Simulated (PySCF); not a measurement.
PySCF input file for Cr(O)2(OH)2 (CrH2O4), SMILES [O]=[Cr](=[O])([OH])[OH], multiplicity 1, PBE/def2-TZVP. Geometry optimised at B3LYP-D3(BJ)/def2-SVP. A frequency run showed that this geometry is not a minimum. The multiplicity is an assumed one; other spin states were not compared. Other conformers were not sampled.

```python
import numpy as np
from pyscf import gto, scf, dft, lo
from pyscf.data import radii
from pyscf.prop.polarizability import rks as pol

mol = gto.M(
    atom='''
    Cr    0.00000000    0.00000000    0.04822755
    O     0.00000001    1.24780034    0.96873364
    O     0.00000001   -1.24780031    0.96873370
    O    -1.40433927   -0.00000002   -0.96436609
    H    -2.30776947   -0.00000001   -0.61367114
    O     1.40433926   -0.00000002   -0.96436611
    H     2.30776946   -0.00000001   -0.61367117
    ''',
    basis='def2-TZVP',
    charge=0,
    spin=0,
    symmetry=True,
    max_memory=1600,
    verbose=4,
)
mf = dft.RKS(mol, xc='pbe').density_fit(auxbasis='def2-universal-jkfit')
mf.grids.level = 3
mf.conv_tol = 1e-10
mf.max_cycle = 100
mf.kernel()
mf.analyze()

# [left out here: the lines that compute and print the populations, bond orders and multipoles]
```

Program output:

```
PySCF version 2.14.0

[INPUT] verbose = 4
[INPUT] num. atoms = 7
[INPUT] num. electrons = 58
[INPUT] charge = 0
[INPUT] spin (= nelec alpha-beta = 2S) = 0
[INPUT] symmetry True subgroup None
[INPUT] Mole.unit = angstrom
[INPUT] Symbol           X                Y                Z      unit          X                Y                Z       unit  Magmom
[INPUT]  1 Cr     0.000000000000   0.000000000000   0.048227550000 AA    0.000000000000   0.000000000000   0.091136861159 Bohr   0.0
[INPUT]  2 O      0.000000010000   1.247800340000   0.968733640000 AA    0.000000018897   2.358000900739   1.830641267253 Bohr   0.0
[INPUT]  3 O      0.000000010000  -1.247800310000   0.968733700000 AA    0.000000018897  -2.358000844047   1.830641380637 Bohr   0.0
[INPUT]  4 O     -1.404339270000  -0.000000020000  -0.964366090000 AA   -2.653816606272  -0.000000037795  -1.822387793918 Bohr   0.0
[INPUT]  5 H     -2.307769470000  -0.000000010000  -0.613671140000 AA   -4.361052256933  -0.000000018897  -1.159670385150 Bohr   0.0
[INPUT]  6 O      1.404339260000  -0.000000020000  -0.964366110000 AA    2.653816587374  -0.000000037795  -1.822387831712 Bohr   0.0
[INPUT]  7 H      2.307769460000  -0.000000010000  -0.613671170000 AA    4.361052238035  -0.000000018897  -1.159670441841 Bohr   0.0

nuclear repulsion = 351.532331248687
point group symmetry = C2v
symmetry origin: [ 2.28070398e-09 -3.25814849e-09  3.25814869e-10]
symmetry axis x: [ 1.00000000e+00  2.56801569e-16 -4.83770518e-09]
symmetry axis y: [-2.18733883e-16  1.00000000e+00  7.86895509e-09]
symmetry axis z: [ 4.83770518e-09 -7.86895544e-09  1.00000000e+00]
num. orbitals of irrep A1 = 67
num. orbitals of irrep A2 = 26
num. orbitals of irrep B1 = 46
num. orbitals of irrep B2 = 42
number of shells = 67
number of NR pGTOs = 292
number of NR cGTOs = 181
basis = def2-TZVP
ecp = {}


[settings echo left out]
init E= -1346.56737818073
HOMO (B2) = -0.43738889264343  LUMO (A1) = -0.306927792032944  gap/eV = 3.55003
cycle= 1 E= -1346.03360298327  delta_E= 0.534  |g|= 1.31  |ddm|=  2.8
HOMO (A1) = -0.113185817600858  LUMO (B2) = -0.108268982499229  gap/eV = 0.13379
cycle= 2 E= -1338.70968996682  delta_E= 7.32  |g|= 7.45  |ddm|= 3.04
HOMO (A2) = -0.167442807869445  LUMO (A1) = -0.0337372950102296  gap/eV = 3.63831
cycle= 3 E= -1345.7513035335  delta_E= -7.04  |g|=  1.8  |ddm|= 2.79
HOMO (B2) = -0.251843265593237  LUMO (A1) = -0.178928839817878  gap/eV = 1.98410
cycle= 4 E= -1346.03848774513  delta_E= -0.287  |g|= 1.41  |ddm|= 1.32
HOMO (A2) = -0.288615580989235  LUMO (A1) = -0.196585023332645  gap/eV = 2.50428
cycle= 5 E= -1346.25334963141  delta_E= -0.215  |g|= 0.633  |ddm|= 0.601
HOMO (B2) = -0.270009175696394  LUMO (A1) = -0.175662613459131  gap/eV = 2.56730
cycle= 6 E= -1346.29572658518  delta_E= -0.0424  |g|= 0.355  |ddm|= 0.311
HOMO (B2) = -0.276527242514277  LUMO (A1) = -0.172958435531278  gap/eV = 2.81825
cycle= 7 E= -1346.31347978951  delta_E= -0.0178  |g|= 0.0447  |ddm|= 0.12
HOMO (B2) = -0.275991392214397  LUMO (A1) = -0.171371451820235  gap/eV = 2.84685
cycle= 8 E= -1346.31374255177  delta_E= -0.000263  |g|= 0.00877  |ddm|= 0.0173
HOMO (B2) = -0.276009530280124  LUMO (A1) = -0.17156166870042  gap/eV = 2.84217
cycle= 9 E= -1346.31375307716  delta_E= -1.05e-05  |g|= 0.000989  |ddm|= 0.0029
HOMO (B2) = -0.276063774077077  LUMO (A1) = -0.171623275905944  gap/eV = 2.84197
cycle= 10 E= -1346.31375322819  delta_E= -1.51e-07  |g|= 0.000103  |ddm|= 0.000501
HOMO (B2) = -0.276069458254451  LUMO (A1) = -0.171628857164521  gap/eV = 2.84197
cycle= 11 E= -1346.31375322983  delta_E= -1.64e-09  |g|= 2.55e-05  |ddm|= 7.88e-05
HOMO (B2) = -0.276069510079946  LUMO (A1) = -0.171629965767742  gap/eV = 2.84194
cycle= 12 E= -1346.31375322992  delta_E= -9.46e-11  |g|= 7.79e-06  |ddm|= 1.25e-05
HOMO (B2) = -0.276068046885438  LUMO (A1) = -0.171627164135259  gap/eV = 2.84198
Extra cycle  E= -1346.3137532296  delta_E= 3.18e-10  |g|= 4.98e-05  |ddm|= 2.02e-05
converged SCF energy = -1346.3137532296
**** SCF Summaries ****
Total Energy =                       -1346.313753229604799
Nuclear Repulsion Energy =             351.532331248687115
One-electron Energy =                -2550.965462633374045
Two-electron Energy =                  853.119378155082131
Two-electron Coulomb Energy =          936.198103381090959
DFT Exchange-Correlation Energy =      -83.078725226008871
HOMO-LUMO gap [eV] =                     2.841981176784681
Wave-function symmetry = A1
occupancy for each irrep:     A1   A2   B1   B2
                              13    2    7    7
**** MO energy ****
MO #1 (A1 #1), energy= -214.602162145408 occ= 2
MO #2 (A1 #2), energy= -24.4204954554907 occ= 2
MO #3 (A1 #3), energy= -20.7866493676618 occ= 2
MO #4 (B1 #1), energy= -20.785708735669 occ= 2
MO #5 (B2 #1), energy= -20.783933939482 occ= 2
MO #6 (A1 #4), energy= -18.7965830619441 occ= 2
MO #7 (B2 #2), energy= -18.796580718958 occ= 2
MO #8 (B1 #2), energy= -18.7937005657821 occ= 2
MO #9 (A1 #5), energy= -18.7936993913465 occ= 2
[...]
MO #180 (B2 #42), energy= 43.1704327885562 occ= 0
MO #181 (A1 #67), energy= 43.1871456154642 occ= 0
 ** Mulliken pop on meta-lowdin orthogonal AOs  **
 ** Mulliken pop  **
pop of  0 Cr 1s           1.99999
pop of  0 Cr 2s           1.99981
pop of  0 Cr 3s           1.99977
pop of  0 Cr 4s           0.29094
pop of  0 Cr 5s           0.00245
pop of  0 Cr 6s           0.00035
pop of  0 Cr 2px          1.99996
pop of  0 Cr 2py          1.99996
pop of  0 Cr 2pz          1.99996
pop of  0 Cr 3px          1.99907
pop of  0 Cr 3py          1.99865
pop of  0 Cr 3pz          1.99879
pop of  0 Cr 4px          0.01032
pop of  0 Cr 4py          0.00845
pop of  0 Cr 4pz          0.00544
pop of  0 Cr 5px          0.00232
pop of  0 Cr 5py          0.00136
pop of  0 Cr 5pz          0.00177
pop of  0 Cr 3dxy         0.86920
pop of  0 Cr 3dyz         0.94582
pop of  0 Cr 3dz^2        0.82015
pop of  0 Cr 3dxz         0.80661
pop of  0 Cr 3dx2-y2      0.90222
pop of  0 Cr 4dxy         0.00090
pop of  0 Cr 4dyz         0.00751
pop of  0 Cr 4dz^2        0.00122
pop of  0 Cr 4dxz         0.00549
pop of  0 Cr 4dx2-y2      0.00446
pop of  0 Cr 5dxy         0.00032
pop of  0 Cr 5dyz         0.00099
pop of  0 Cr 5dz^2        0.00065
pop of  0 Cr 5dxz         0.00107
pop of  0 Cr 5dx2-y2      0.00063
pop of  0 Cr 6dxy         0.00037
pop of  0 Cr 6dyz         0.00040
pop of  0 Cr 6dz^2        0.00021
pop of  0 Cr 6dxz         0.00097
pop of  0 Cr 6dx2-y2      0.00055
pop of  0 Cr 4f-3         0.00066
pop of  0 Cr 4f-2         0.00089
pop of  0 Cr 4f-1         0.00115
pop of  0 Cr 4f+0         0.00052
pop of  0 Cr 4f+1         0.00026
pop of  0 Cr 4f+2         0.00065
pop of  0 Cr 4f+3         0.00056
pop of  1 O 1s            1.99993
pop of  1 O 2s            1.87290
pop of  1 O 3s            0.00465
pop of  1 O 4s            0.00016
pop of  1 O 5s            0.00007
pop of  1 O 2px           1.47223
pop of  1 O 2py           1.45089
pop of  1 O 2pz           1.56725
pop of  1 O 3px           0.00269
pop of  1 O 3py           0.00098
pop of  1 O 3pz           0.00222
pop of  1 O 4px           0.00010
pop of  1 O 4py           0.00033
pop of  1 O 4pz           0.00026
pop of  1 O 3dxy          0.00183
pop of  1 O 3dyz          0.00202
pop of  1 O 3dz^2         0.00182
pop of  1 O 3dxz          0.00099
pop of  1 O 3dx2-y2       0.00138
pop of  1 O 4dxy          0.00016
pop of  1 O 4dyz          0.00011
pop of  1 O 4dz^2         0.00013
pop of  1 O 4dxz          0.00009
pop of  1 O 4dx2-y2       0.00009
pop of  1 O 4f-3          0.00003
pop of  1 O 4f-2          0.00005
pop of  1 O 4f-1          0.00008
pop of  1 O 4f+0          0.00003
pop of  1 O 4f+1          0.00000
pop of  1 O 4f+2          0.00006
pop of  1 O 4f+3          0.00003
pop of  2 O 1s            1.99993
pop of  2 O 2s            1.87290
pop of  2 O 3s            0.00465
pop of  2 O 4s            0.00016
pop of  2 O 5s            0.00007
pop of  2 O 2px           1.47223
pop of  2 O 2py           1.45089
pop of  2 O 2pz           1.56725
pop of  2 O 3px           0.00269
pop of  2 O 3py           0.00098
pop of  2 O 3pz           0.00222
pop of  2 O 4px           0.00010
pop of  2 O 4py           0.00033
pop of  2 O 4pz           0.00026
pop of  2 O 3dxy          0.00183
pop of  2 O 3dyz          0.00202
pop of  2 O 3dz^2         0.00182
pop of  2 O 3dxz          0.00099
pop of  2 O 3dx2-y2       0.00138
pop of  2 O 4dxy          0.00016
pop of  2 O 4dyz          0.00011
pop of  2 O 4dz^2         0.00013
pop of  2 O 4dxz          0.00009
pop of  2 O 4dx2-y2       0.00009
pop of  2 O 4f-3          0.00003
pop of  2 O 4f-2          0.00005
pop of  2 O 4f-1          0.00008
pop of  2 O 4f+0          0.00003
pop of  2 O 4f+1          0.00000
pop of  2 O 4f+2          0.00006
pop of  2 O 4f+3          0.00003
pop of  3 O 1s            1.99993
pop of  3 O 2s            1.71063
pop of  3 O 3s            0.00563
pop of  3 O 4s            0.00055
pop of  3 O 5s            0.00005
pop of  3 O 2px           1.42621
pop of  3 O 2py           1.82778
pop of  3 O 2pz           1.64270
pop of  3 O 3px           0.00401
pop of  3 O 3py           0.00492
pop of  3 O 3pz           0.00326
pop of  3 O 4px           0.00046
pop of  3 O 4py           0.00013
pop of  3 O 4pz           0.00021
pop of  3 O 3dxy          0.00005
pop of  3 O 3dyz          0.00152
pop of  3 O 3dz^2         0.00183
pop of  3 O 3dxz          0.00299
pop of  3 O 3dx2-y2       0.00206
pop of  3 O 4dxy          0.00003
pop of  3 O 4dyz          0.00014
pop of  3 O 4dz^2         0.00017
pop of  3 O 4dxz          0.00020
pop of  3 O 4dx2-y2       0.00013
pop of  3 O 4f-3          0.00015
pop of  3 O 4f-2          0.00000
pop of  3 O 4f-1          0.00000
pop of  3 O 4f+0          0.00007
pop of  3 O 4f+1          0.00006
pop of  3 O 4f+2          0.00027
pop of  3 O 4f+3          0.00035
pop of  4 H 1s            0.61417
pop of  4 H 2s            0.00856
pop of  4 H 3s            0.00677
pop of  4 H 2px           0.00061
pop of  4 H 2py           0.00160
pop of  4 H 2pz           0.00131
pop of  5 O 1s            1.99993
pop of  5 O 2s            1.71063
pop of  5 O 3s            0.00563
pop of  5 O 4s            0.00055
pop of  5 O 5s            0.00005
pop of  5 O 2px           1.42621
pop of  5 O 2py           1.82778
pop of  5 O 2pz           1.64270
pop of  5 O 3px           0.00401
pop of  5 O 3py           0.00492
pop of  5 O 3pz           0.00326
pop of  5 O 4px           0.00046
pop of  5 O 4py           0.00013
pop of  5 O 4pz           0.00021
pop of  5 O 3dxy          0.00005
pop of  5 O 3dyz          0.00152
pop of  5 O 3dz^2         0.00183
pop of  5 O 3dxz          0.00299
pop of  5 O 3dx2-y2       0.00206
pop of  5 O 4dxy          0.00003
pop of  5 O 4dyz          0.00014
pop of  5 O 4dz^2         0.00017
pop of  5 O 4dxz          0.00020
pop of  5 O 4dx2-y2       0.00013
pop of  5 O 4f-3          0.00015
pop of  5 O 4f-2          0.00000
pop of  5 O 4f-1          0.00000
pop of  5 O 4f+0          0.00007
pop of  5 O 4f+1          0.00006
pop of  5 O 4f+2          0.00027
pop of  5 O 4f+3          0.00035
pop of  6 H 1s            0.61417
pop of  6 H 2s            0.00856
pop of  6 H 3s            0.00677
pop of  6 H 2px           0.00061
pop of  6 H 2py           0.00160
pop of  6 H 2pz           0.00131
 [note: PySCF takes these on meta-Lowdin orbitals]
 ** Mulliken atomic charges  **
charge of    0Cr =      1.30619
charge of    1O =     -0.38357
charge of    2O =     -0.38357
charge of    3O =     -0.63650
charge of    4H =      0.36697
charge of    5O =     -0.63650
charge of    6H =      0.36697
Dipole moment(X, Y, Z, Debye): -0.00000,  0.00000, -0.36510
Mulliken charges [ 1.266  -0.4003 -0.4003 -0.5675  0.3347 -0.5675  0.3347] spin [0. 0. 0. 0. 0. 0. 0.]
lowdin charges [ 0.255  -0.1316 -0.1316 -0.1831  0.1872 -0.1831  0.1872] spin [0. 0. 0. 0. 0. 0. 0.]
meta_lowdin charges [ 1.3062 -0.3836 -0.3836 -0.6365  0.367  -0.6365  0.367 ] spin [0. 0. 0. 0. 0. 0. 0.]
IAO charges [ 1.4195 -0.4194 -0.4194 -0.6763  0.3859 -0.6763  0.3859] spin [0. 0. 0. 0. 0. 0. 0.]
bond order Cr1-O2: Mayer 1.939, Wiberg (Lowdin) 2.584
bond order Cr1-O3: Mayer 1.939, Wiberg (Lowdin) 2.584
bond order O2-O3: Mayer 0.197, Wiberg (Lowdin) 0.253
bond order Cr1-O4: Mayer 1.014, Wiberg (Lowdin) 1.458
bond order O2-O4: Mayer 0.102, Wiberg (Lowdin) 0.148
bond order O3-O4: Mayer 0.102, Wiberg (Lowdin) 0.148
bond order O4-H5: Mayer 0.867, Wiberg (Lowdin) 1.033
bond order Cr1-O6: Mayer 1.014, Wiberg (Lowdin) 1.458
bond order O2-O6: Mayer 0.102, Wiberg (Lowdin) 0.148
bond order O3-O6: Mayer 0.102, Wiberg (Lowdin) 0.148
bond order O6-H7: Mayer 0.867, Wiberg (Lowdin) 1.033
dipole / D [-0.      0.     -0.3651] traceless quadrupole (Buckingham) / D A [[16.3989 -0.     -0.    ]
 [-0.     -7.3994 -0.    ]
 [-0.     -0.     -8.9995]]
ESP charges [ 0.9032 -0.3313 -0.3313 -0.5276  0.4072 -0.5276  0.4072]
Isotropic polarizability 46.5647477982
Polarizability anisotropy 6.61258611123
```

Self-consistency was reached.

Cost: roughly 30 core-seconds.
